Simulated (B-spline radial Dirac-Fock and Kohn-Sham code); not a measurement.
Energy-loss ionisation edge M4 of Rb

System: atomic rubidium, configuration [Kr] 5s1. Method: the first Born approximation with generalised oscillator strengths from a Dirac-Hartree-Slater potential (longitudinal and transverse terms; continuum final states only, so no white lines or fine structure). Computed with an atomic code on a B-spline grid. The edge is taken at 113.0 eV (tabulated value).

Generalised oscillator strength df/dE of the whole subshell in 10⁻³ per eV, against momentum transfer:

| q (1/a₀) | 3 eV above | 80 eV above | 100 eV above | 300 eV above |
| --- | --- | --- | --- | --- |
| 0.0400 | 1.63 | 19.2 | 18.9 | 7.15 |
| 0.0695 | 1.64 | 19.2 | 18.9 | 7.15 |
| 0.121 | 1.68 | 19.2 | 18.9 | 7.16 |
| 0.210 | 1.78 | 19.1 | 18.8 | 7.17 |
| 0.365 | 2.06 | 18.9 | 18.7 | 7.21 |
| 0.634 | 2.83 | 18.2 | 18.2 | 7.32 |
| 1.10 | 4.44 | 16.3 | 16.7 | 7.63 |
| 1.91 | 5.73 | 11.6 | 12.7 | 8.33 |
| 3.33 | 3.18 | 4.59 | 5.37 | 8.11 |
| 5.78 | 0.458 | 0.804 | 0.956 | 2.44 |
| 10.0 | 0.0667 | 0.0899 | 0.103 | 0.274 |
| 17.5 | 0.00399 | 0.00459 | 0.00518 | 0.0120 |
| 30.3 | 4.22e-05 | 5.56e-05 | 6.22e-05 | 0.000133 |

As q goes to zero the values tend to the optical oscillator strength. At 300 eV above the edge the largest value on this grid is at q = 1.91 per a₀; a free electron at rest would take up the loss of 413 eV at q = 5.51 per a₀, where the Bethe ridge forms once the loss is well above the edge energy.
